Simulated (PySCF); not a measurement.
**Electronic absorption of C2AuNOS**

C2AuNOS (singlet state).
Cartesian coordinates in Å at the PBE0-D3(BJ)/def2-SVP level; atoms count from 1:
```
atom  x, y, z in Å
Au1    0.0091    0.0062    0.8120
C2     0.0074    0.0124    2.7010
O3     0.0021    0.0118    3.8330
N4     0.0072   -0.0039   -1.1260
C5    -0.0053   -0.0095   -2.3166
S6    -0.0204   -0.0170   -3.9033
```

Level of theory: PySCF, TDDFT CAM-B3LYP/def2-SVPD, vertical, gas phase, core orbitals frozen in the response, def2 core potentials past Kr. Spin–orbit coupling is left out.

| state | λ (nm) | E (eV) | f | \|μ\| (D) | symmetry | main configurations (H = HOMO, L = LUMO) |
| --- | --- | --- | --- | --- | --- | --- |
| S1 | 327.7 | 3.78 | 0.0000 | 0.00 | – | H-1/H→L/L+1 (≥70%) |
| S2 | 322.1 | 3.85 | 0.0000 | 0.00 | – | H-1/H→L/L+1 (≥77%) |
| S3 | 322.1 | 3.85 | 0.0000 | 0.00 | – | H-1/H→L/L+1 (≥77%) |
| S4 | 265.1 | 4.68 | 0.715 | 6.35 | Σ+ | H-1/H→L/L+1 (≥76%) |
| S5 | 225.2 | 5.51 | 0.042 | 1.41 | Π | H-2→L/L+1 (≥95%) |
| S6 | 225.2 | 5.51 | 0.042 | 1.41 | Π | H-2→L/L+1 (≥95%) |
| S7 | 216.6 | 5.72 | 0.0000 | 0.00 | – | H-1/H→L+7 (≥21%), H-1/H→L+6 (≥20%), H-1/H→L+3 (≥17%) |
| S8 | 209.9 | 5.91 | 0.0000 | 0.00 | – | H-1/H→L+7 (≥21%), H-1/H→L+6 (≥20%), H-1/H→L+3 (≥16%) |
| S9 | 209.9 | 5.91 | 0.0000 | 0.00 | – | H-1/H→L+7 (≥21%), H-1/H→L+6 (≥20%), H-1/H→L+3 (≥16%) |

Triplets, Tamm–Dancoff:

```json
{"state": "T1", "E (eV)": "3.59", "λ (nm)": "345.0", "main configurations (H = HOMO, L = LUMO)": "H-1/H→L/L+1 (≥65%)"}
{"state": "T2", "E (eV)": "3.69", "λ (nm)": "336.3", "main configurations (H = HOMO, L = LUMO)": "H-1/H→L/L+1 (≥73%)"}
{"state": "T3", "E (eV)": "3.69", "λ (nm)": "336.3", "main configurations (H = HOMO, L = LUMO)": "H-1/H→L/L+1 (≥73%)"}
```

The lowest singlet lies at 3.78 eV (328 nm, ultraviolet) and is dark (f under 0.0005); its leading configuration is HOMO-1/HOMO→LUMO/LUMO+1 (≥70%). The strongest level in the table is S4 at 4.68 eV (265 nm, f = 0.715). S2/S3, S5/S6 and S8/S9 lie within about 0.01 eV of each other in each set; the point group C∞v has degenerate representations, and within a degenerate level the listed configurations can mix freely. Löwdin shares by element: HOMO (one of a set within 0.03 eV) sulfur 57%, nitrogen 20%, carbon 18% or more; LUMO (one of a set within 0.03 eV) carbon 38% or more, gold 27%, oxygen 26%. Of the 9 states listed, 3 reach f = 0.01 and 6 stay under 0.0005. Orbital energies (eV): HOMO-3 -11.88, HOMO-2 -11.02, HOMO-1 -7.97, HOMO -7.97, LUMO -1.76, LUMO+1 -1.76, LUMO+2 1.17. The vertical ionisation energy (ΔSCF) is 8.75 eV, 2.84 eV above S9. Symmetry labels in C∞v follow from the direction of the transition dipole and are given only for states with f of 0.002 or more. Orbitals of the list HOMO-3 to LUMO+2 that lie within 0.01 eV of each other are written together with a slash and their weights summed (≥ marks a lower bound); for degenerate orbitals outside that list single weights are arbitrary. Singlets were solved by full linear response, triplets in the Tamm–Dancoff approximation. The highest level found (6.28 eV, f 0.0000 so far) is left out, since the window may have cut off a degenerate partner.

The TDDFT CAM-B3LYP/def2-SVPD run behind this (6 atoms in its input) took 53 s of wall time on one thread (processor not recorded).
